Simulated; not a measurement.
All-electron atom: Sg0.25+ in [Rn] 5f14 6d(up 2, down 2) 7s(up 1, down 0.75) (fractional occupations, a model configuration). Calculated with a radial shooting solver on a logarithmic mesh with Libxc functionals: scalar-relativistic Kohn-Sham, LDA (Slater exchange, Perdew-Wang correlation), spin-polarised, spherical densities, point nucleus.

Radial electron density D(r) = 4 pi r^2 rho(r):

```
   r/bohr * D(r) (the largest magnitude, 218, reaches the edge; | marks zero)
 0.001949 |                       *
 0.002288 |                          *
 0.002663 |                             *
 0.003125 |                                *
 0.003638 |                                   *
  0.00427 |                                      *
 0.005011 |                                       *
 0.005833 |                                        *
 0.006845 |                                        *
 0.008033 |                                       *
 0.009352 |                                     *
  0.01097 |                                   *
  0.01288 |                                  *
  0.01499 |                                  *
  0.01759 |                                     *
  0.02065 |                                         *
  0.02404 |                                              *
  0.02821 |                                                   *
   0.0331 |                                                      *
  0.03853 |                                                     *
  0.04522 |                                                 *
  0.05307 |                                            *
  0.06178 |                                           *
   0.0725 |                                              *
   0.0844 |                                                   *
  0.09904 |                                                     *
   0.1162 |                                                 *
   0.1353 |                                         *
   0.1588 |                                    *
   0.1863 |                                    *
   0.2169 |                                        *
   0.2546 |                                       *
   0.2987 |                               *
   0.3478 |                      *
   0.4081 |                *
   0.4789 |               *
   0.5575 |               *
   0.6543 |             *
   0.7678 |          *
   0.8939 |       *
    1.049 |     *
    1.231 |   *
    1.433 |  *
    1.682 | *
    1.958 |*
    2.297 |*
    2.696 |*
    3.139 *
    3.683 *
    4.322 *
    5.032 *
    5.905 *
    6.929 *
    8.067 *
    9.467 *
```

D(r) has 5 maxima, at r = 0.00612, 0.0339, 0.0983, 0.233, 0.536 bohr, and minima at 0.0135, 0.0603, 0.168, 0.456 bohr, inside which lie 1.79, 10.61, 30.24, 63.08 electrons.

The calculation behind this took 0.54 s (wall time) on one thread (processor not recorded).
